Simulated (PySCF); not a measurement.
**A run with a changed setting**

The sound run of [La(C4H4)]+ (singlet) uses PySCF 2.14.0, RKS PBE0, La def2-SVP with ECP46, C def2-SVP, H def2-SVP; non-relativistic Hamiltonian with scalar-relativistic core potentials where named; density fitting; no spin-orbit coupling, grid (50, 194), threshold 1e-8 and 55 cycles at the relaxed geometry. This run differs:

```python
mol = gto.M(atom='''
La    -0.00000    -0.00000    -0.57262
C      1.02362    -0.00000     1.73876
C      0.00000     1.02362     1.73876
C     -1.02362     0.00000     1.73876
C     -0.00000    -1.02362     1.73876
H      2.10630    -0.00000     1.88340
H      0.00000     2.10630     1.88340
H     -2.10630     0.00000     1.88340
H     -0.00000    -2.10630     1.88340''',
    basis={'La': 'def2-SVP', 'C': 'def2-SVP', 'H': 'def2-SVP'},
    ecp={'La': 'def2-SVP'},
    charge=1, spin=0)
mf = dft.RKS(mol, xc='PBE0')
mf.grids.atom_grid = (50, 194)  # f atoms: unpruned, at least (60, 302)
mf = mf.density_fit()  # fitting sets: La def2-universal-JKFIT, C def2-universal-JKFIT, H def2-universal-JKFIT
mf.conv_tol = 1e-08; mf.max_cycle = 64
mf.kernel(mf.get_init_guess(key='1e'))
mf.nuc_grad_method().kernel()
```

Q: What was changed, and how did it end?

A: The start was changed to the bare core Hamiltonian. It converged in 15 cycles, 0.000 eV from the sound run, largest force component 0.00 eV/Å. The cycle limit differs too. No harm here: the result survives it.
```
init E= -127.436460716139
cycle= 1 E= -105.337155384397  delta_E= 22.1  |g|= 6.66  |ddm|= 46.3
cycle= 2 E= -127.626144720705  delta_E= -22.3  |g|= 9.24  |ddm|=   45
cycle= 3 E= -150.245796710934  delta_E= -22.6  |g|= 6.48  |ddm|= 15.3
cycle= 4 E= -176.742882886805  delta_E= -26.5  |g|= 4.44  |ddm|= 10.4
cycle= 5 E= -183.899201855151  delta_E= -7.16  |g|= 2.31  |ddm|= 4.95
...
cycle= 13 E= -185.821882897163  delta_E= -5.34e-07  |g|= 0.00035  |ddm|= 0.00208
cycle= 14 E= -185.821882945946  delta_E= -4.88e-08  |g|= 2.31e-05  |ddm|= 0.000712
cycle= 15 E= -185.821882946168  delta_E= -2.22e-10  |g|= 2.01e-06  |ddm|= 4.05e-05
Extra cycle  E= -185.821882946168  delta_E= 6.25e-13  |g|= 2.68e-06  |ddm|= 5.95e-06
converged SCF energy = -185.821882946168
```

Run from Python with OMP_NUM_THREADS=2; the lines above give its settings.
It took 5.3 s on 2 threads of Arm Neoverse V1 (shared host).
